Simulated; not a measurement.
`[SiH3][SeH]`. The species carries charge 0 and has multiplicity 1.

Cartesian coordinates in Å:
```
Si -0.313 -0.482 0.033
Se 1.044 1.187 0.786
H -1.619 0.046 -0.431
H -0.513 -1.367 1.206
H 0.324 -1.241 -1.072
H 1.076 1.857 -0.522
```

Question: List the harmonic frequencies (cm⁻¹, unscaled) at PBE0-D4/def2-TZVP. (Best estimate.)

Answer: Computed: 170, 400, 495, 593, 738, 908, 929, 955, 2229, 2237, 2251, 2442.

Question: Is this a minimum?

Answer: Yes, all 12 modes are real.

Question: Give the ideal-gas thermochemistry at 298.15 K and 1 bar (rigid rotor, harmonic oscillator; point group Cs, symmetry number 1).

Answer: Zero-point energy 85.8 kJ/mol; H(298) − E = 99.8 kJ/mol; entropy 286.6 J/(mol·K), of which translation 167.6, rotation 97.4, vibration 21.6; G(298) − E = 14.4 kJ/mol.

Question: And at 400, 500, 600, 800 and 1000 K?

Answer: 
```csv
T (K),H − E (kJ/mol),S (J/mol/K),G − E (kJ/mol)
400,107.1,307.6,-15.9
500,115.2,325.5,-47.6
600,123.9,341.5,-81.0
800,143.2,369.2,-152.1
1000,164.3,392.7,-228.4
```

Wall times of runs on this molecule (6 atoms): PBE0-D4/def2-TZVP relaxation, 6.5 s; PBE0-D4/def2-TZVP vibrational analysis, 33 s. They ran on 2 threads (processor not recorded). The program was a development build.
